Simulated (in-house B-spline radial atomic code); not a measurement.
**RPA and G0W0 on PBE: Lv V (Lv4+)**

Configuration [Rn] 5f14 6d10 7s2, mean-field start PBE. Computed with an all-electron radial atomic-structure program (B-spline basis): all electrons, scalar-relativistic (spin-free one-electron X2C), finite nucleus, each spin shell either full or empty, empty states to l = 9 with an (l + 1/2)⁻⁴ tail; G0W0 by contour deformation at full frequency.

The configuration is carried over from the isoelectronic series.

Without the two-electron picture change, the correlation of inner shells comes somewhat too large for so heavy an element.

Command:
```bash
python run_gw.py task.json out
```
Settings (radii: box in bohr, nucleus in fm):
```
Z                        116
electrons                112
configuration            [Rn] 5f14 6d10 7s2
hamiltonian              x2c
method                   pbe,pbe
lmax                     9
rms_radius               6.12259
spin_polarised           False
box_radius               11.96
intervals                66
ion_configuration        [Rn] 5f14 6d10 7s1
```

Cost of the run: 15 s on 1 thread of AMD EPYC 9R45 96-Core Processor, with other jobs on the host.

Energies (hartree):

| term | value |
| --- | --- |
| mean-field total | -51794.65887 |
| Hartree-Fock functional on these orbitals | -51774.19952 |
| direct second order | -12.725 |
| second-order exchange | 3.0321 |
| SOSEX correction | 2.8775 |

**Question.** What is the RPA correlation energy, and what remains with SOSEX?

**Answer.** RPA gives -11.237 hartree (-2.73 eV per electron); RPA + SOSEX gives -8.3595, and the second-order doubles -9.6934 hartree (no singles). RPA lacks exchange-type terms and so overcorrelates at short range.

Quasi-particle levels (eV):

```json
{"level": "7s", "occupied": "yes", "mean field": "-56.67", "Σx - vxc": "-4.39", "Σc": "?", "QP weight": "?", "G0W0": "?"}
{"level": "6d", "occupied": "yes", "mean field": "-63.28", "Σx - vxc": "-7.65", "Σc": "-0.41", "QP weight": "0.945", "G0W0": "-71.34"}
{"level": "7p", "occupied": "no", "mean field": "-36.96", "Σx - vxc": "5.35", "Σc": "-1.48", "QP weight": "0.970", "G0W0": "-33.09"}
```

G0W0 = mean field + (Σx - vxc) + Σc, with Σc (partial-wave tail included) taken at the quasi-particle energy. Only the outer levels were computed. Levels of low weight are left out.

**Question.** Where does G0W0 put 7s?

**Answer.** At -63.07 eV, with Σc = -2.01 eV and a quasi-particle weight of 0.961.

**Question.** What does it cost to remove one electron (to [Rn] 5f14 6d10 7s1) by differences of total energies, each species on its own start (correlation terms add to the Hartree-Fock functional)?

**Answer.** PBE 62.32 eV, Hartree-Fock functional 60.47 eV, + RPA 62.92 eV, + RPA + SOSEX 62.47 eV, + second order 64.20 eV.
